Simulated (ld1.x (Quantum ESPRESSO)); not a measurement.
# Au (Z = 79): ultrasoft pseudisation with Wu–Cohen, scalar-relativistic reference atom.

ld1.x (Quantum ESPRESSO) 7.5 was run on this input:

```
&input
   title='Au', zed=79., rel=1, dft='WC', iswitch=3,
   config='[Xe] 4f14 5d10 6s1 6p0',
   nld=3, rlderiv=2.50, eminld=-10.0, emaxld=5.0, deld=0.04
 /
 &inputp
   pseudotype=3, tm=.true., lloc=-1, rcloc=1.65,
   nlcc=.false.,
   which_augfun='PSQ', rmatch_augfun_nc=.true.,
   file_pseudopw='Au.UPF', file_wfcaegen='ae.wfc', file_wfcncgen='nc.wfc', file_beta='beta', file_chi='chi', file_wfcusgen='us.wfc'
 /
6
5S  1  0   2.00   0.00  1.30  1.65  0.0
6S  2  0   1.00   0.00  1.30  1.65  0.0
5P  2  1   6.00   0.00  1.75  2.10  0.0
6P  3  1   0.00   0.00  1.75  2.10  0.0
5D  3  2  10.00   0.00  2.10  2.30  0.0
5D  3  2   0.00   0.10  2.10  2.30  0.0
 &test
   configts(1)='5s2 5p6 5d10 6s1 6p0'
 /
```

Command:

```bash
ld1.x < Au.in > Au.out
```

Resulting log (shortened: banner, matrices, multipoles, cross overlaps and the repeated all-electron block are left out):

```
Program LD1 v.7.5
     --------------------------- All-electron run ----------------------------

     Au
     scalar relativistic calculation

     atomic number is 79.00
     dft =WC   lsd =0 sic =0 latt =0  beta=0.20 tr2=1.0E-14
     Exchange-correlation= WC
                           (   1   4  11   4   0   0   0)
     mesh =1279 r(mesh) = 100.03820 a.u. xmin = -7.00 dx = 0.01250
     1 Ry =  13.60569312 eV, c = 137.03599908

     n l     nl                  e(Ry)          e(Ha)          e(eV)
     1 0     1S 1( 2.00)     -5937.3549     -2968.6775    -80781.8288
     2 0     2S 1( 2.00)     -1047.5506      -523.7753    -14252.6515
     2 1     2P 1( 6.00)      -905.5795      -452.7897    -12321.0366
     3 0     3S 1( 2.00)      -247.2381      -123.6191     -3363.8460
     3 1     3P 1( 6.00)      -206.0669      -103.0335     -2803.6835
     4 0     4S 1( 2.00)       -53.6501       -26.8250      -729.9464
     4 1     4P 1( 6.00)       -40.1512       -20.0756      -546.2855
     3 2     3D 1(10.00)      -162.0960       -81.0480     -2205.4279
     5 0     5S 1( 2.00)        -7.9707        -3.9854      -108.4469
     5 1     5P 1( 6.00)        -4.3959        -2.1979       -59.8090
     4 2     4D 1(10.00)       -23.9512       -11.9756      -325.8726
     4 3     4F 1(14.00)        -5.9677        -2.9838       -81.1942
     5 2     5D 1(10.00)        -0.5068        -0.2534        -6.8954
     6 0     6S 1( 1.00)        -0.4265        -0.2133        -5.8035
     6 1     6P 1( 0.00)        -0.0508        -0.0254        -0.6906

     final scf error:  3.4E-16 reached in  36 iterations

     Etot =  -38021.233084 Ry,  -19010.616542 Ha, -517305.229505 eV

     Ekin =   42551.577614 Ry,   21275.788807 Ha,  578943.706912 eV
     Encl =  -94623.404237 Ry,  -47311.702119 Ha,-1287417.000305 eV
     Eh   =   14772.646112 Ry,    7386.323056 Ha,  200992.089619 eV
     Exc  =    -722.052573 Ry,    -361.026287 Ha,   -9824.025730 eV

     normalization and overlap integrals

     s(1S/1S) =  1.000000  <r> =   0.0169  <r2> =    0.0004  r(max) =   0.0104
     s(2S/2S) =  1.000000  <r> =   0.0711  <r2> =    0.0060  r(max) =   0.0604
     s(2P/2P) =  1.000000  <r> =   0.0642  <r2> =    0.0050  r(max) =   0.0501
     s(3S/3S) =  1.000000  <r> =   0.1838  <r2> =    0.0387  r(max) =   0.1704
     s(3P/3P) =  1.000000  <r> =   0.1851  <r2> =    0.0397  r(max) =   0.1683
     s(4S/4S) =  1.000000  <r> =   0.4070  <r2> =    0.1870  r(max) =   0.3841
     s(4P/4P) =  1.000000  <r> =   0.4336  <r2> =    0.2137  r(max) =   0.4038
     s(3D/3D) =  1.000000  <r> =   0.1677  <r2> =    0.0329  r(max) =   0.1378
     s(5S/5S) =  1.000000  <r> =   0.9265  <r2> =    0.9635  r(max) =   0.8441
     s(5P/5P) =  1.000000  <r> =   1.0727  <r2> =    1.3033  r(max) =   0.9565
     s(4D/4D) =  1.000000  <r> =   0.4584  <r2> =    0.2428  r(max) =   0.4088
     s(4F/4F) =  1.000000  <r> =   0.4987  <r2> =    0.3016  r(max) =   0.3746
     s(5D/5D) =  1.000000  <r> =   1.6194  <r2> =    3.1808  r(max) =   1.2129
     s(6S/6S) =  1.000000  <r> =   2.8379  <r2> =    9.3028  r(max) =   2.3234
     s(6P/6P) =  1.000000  <r> =   5.1194  <r2> =   32.2854  r(max) =   3.5539

     ------------------------ End of All-electron run ------------------------

     --------------------- Generating US pseudopotential ---------------------

      Generating local potential from pseudized AE potential:
      Matching radius rcloc =   1.6500

      Local pseudo, rcloc= 1.658 Estimated cut-off energy=     9.30 Ry
      Wfc-us  5S rcutus= 1.658  Estimated cut-off energy=    20.83 Ry
      Wfc-us  6S rcutus= 1.658  Estimated cut-off energy=    42.17 Ry
      Wfc-us  5P rcutus= 2.076  Estimated cut-off energy=    20.66 Ry
      Wfc-us  6P rcutus= 2.076  Estimated cut-off energy=    38.48 Ry
      Wfc-us  5D rcutus= 2.295  Estimated cut-off energy=    22.42 Ry
      Wfc-us  5D rcutus= 2.295  Estimated cut-off energy=    30.92 Ry

     Q pseudized with Bessel functions
     Expected ecutrho=     151.5162 due to l1=  0   l2=  2

     ------------------- End of pseudopotential generation -------------------

     Computing logarithmic derivative in   2.48885
     Computing logarithmic derivative in   2.48885
     Computing the partial wave expansion
     R is outside the sphere for l=    0 j= 0.00
     R is outside the sphere for l=    0 j= 0.00
     R is outside the sphere for l=    1 j= 0.00
     R is outside the sphere for l=    1 j= 0.00
     R is outside the sphere for l=    2 j= 0.00
     R is outside the sphere for l=    2 j= 0.00

     ---------------------- Testing the pseudopotential ----------------------

     Au
     scalar relativistic calculation

     atomic number is 79.00   valence charge is 19.00
     dft =WC   lsd =0 sic =0 latt =0  beta=0.20 tr2=1.0E-14
     mesh =1279 r(mesh) = 100.03820 xmin = -7.00 dx = 0.01250

     n l     nl             e AE (Ry)        e PS (Ry)    De AE-PS (Ry)
     1 0     5S   1( 2.00)       -7.97070       -7.97068       -0.00003
     2 1     5P   1( 6.00)       -4.39588       -4.39585       -0.00002
     3 2     5D   1(10.00)       -0.50680       -0.50679       -0.00002
     2 0     6S   1( 1.00)       -0.42655       -0.42654       -0.00000
     3 1     6P   1( 0.00)       -0.05076       -0.05076        0.00000

     eps = 1.4E-16  iter =  6

     Etot =  -38021.233084 Ry,  -19010.616542 Ha, -517305.229505 eV
     Etotps =  -291.203545 Ry,    -145.601772 Ha,   -3962.026069 eV

     Ekin =      46.494981 Ry,      23.247490 Ha,     632.596438 eV
     Encl =    -620.729684 Ry,    -310.364842 Ha,   -8445.457596 eV
     Ehrt =     251.654791 Ry,     125.827395 Ha,    3423.937855 eV
     Ecxc =     -26.715888 Ry,     -13.357944 Ha,    -363.488179 eV
     Epseu=      58.092256 Ry,      29.046128 Ha,     790.385414 eV

     ---------------------- End of pseudopotential test ----------------------
```

The ghost test of this file was not conclusive. Its overlap operator is not positive definite in a basis up to 400 Ry (lowest eigenvalue p -0.70), so the file is unfit for use: the generalised eigenproblem breaks down once the basis is large enough, and its test numbers describe a broken file.

Generation and configuration tests took about 2.6 s on one core of a shared server CPU.
